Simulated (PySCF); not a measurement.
P, charge -1, triplet (in this run its highest filled SCF level lies above zero, so its values depend strongly on the basis, on diffuse functions most of all); MN15/3-21G run with PySCF.

A correct input:

Here is a job for PySCF.
```python
from pyscf import gto, scf, dft

mol = gto.M(
    atom='''
P     0.00000000    0.00000000    0.00000000
''',
    basis='3-21g',
    charge=-1,
    spin=2,
    verbose=4,
)

mf = dft.UKS(mol)
mf.xc = 'mn15'
mf.kernel()
mf.analyze()
```

It converges to -339.18636 Eh.

Edit:
```diff
-mf = dft.UKS(mol)
+mf = dft.RKS(mol)
 mf.xc = 'mn15'
```

**Question.** Predict the outcome of the edited job.

**Answer.** A restricted method was typed for an open shell. The run ends without an error and gives nearly the same energy, 81.6 µEh from the correct input's -339.18636 Eh.

Edit:
```diff
 mf.xc = 'mn15'
-mf.kernel()
-mf.analyze()
+mf.kernel
+print('E =', mf.e_tot)
```

**Question.** What happens when this is run?

**Answer.** mf.kernel was named but not called. No SCF is run; the script ends without an error and prints an energy of 0.

Edit:
```diff
     charge=-1,
-    spin=2,
+    spin=3,
 )
```

**Question.** Predict the outcome of the edited job.

**Answer.** spin was given the multiplicity 2S+1, but PySCF reads 2S. The program stops before any SCF cycle: `RuntimeError: Electron number 16 and spin 3 are not consistent`.
